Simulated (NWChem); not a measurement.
CH6AlF2N; SMILES of its parts N.[CH3][Al]([F])[F]

```xyz
11

Al     0.2225     0.1203     0.0000
F      0.8757    -0.5345     1.4097
F      0.8757    -0.5345    -1.4097
C     -0.3242     1.9894     0.0000
H      0.5554     2.6547     0.0000
H     -0.9184     2.2547    -0.8909
H     -0.9184     2.2547     0.8909
N     -1.4607    -1.0339     0.0000
H     -1.4258    -1.6342    -0.8261
H     -1.4258    -1.6342     0.8261
H     -2.3516    -0.5372     0.0000
```
Atoms are numbered in this order, from 1.

Results from NWChem. Pople sets run with spherical d functions. Coordinates come from a PBE0/def2-SVP optimisation. Vertical excitations in the gas phase; the lowest state need not have the same character in each row.

Problem. Among these, which level gives the lowest value of “lowest excitation, singlet (eV)”?
A) B3LYP/6-31G*, TDA
B) LRC-wPBEh/6-31G*, TDA
C) PBE/6-31G*, TDA
D) BHandHLYP/6-31G*, TDA

Solution. C, PBE/6-31G*, TDA. Values: PBE/6-31G*, TDA 6.12; B3LYP/6-31G*, TDA 6.87; LRC-wPBEh/6-31G*, TDA 7.84; BHandHLYP/6-31G*, TDA 8.01
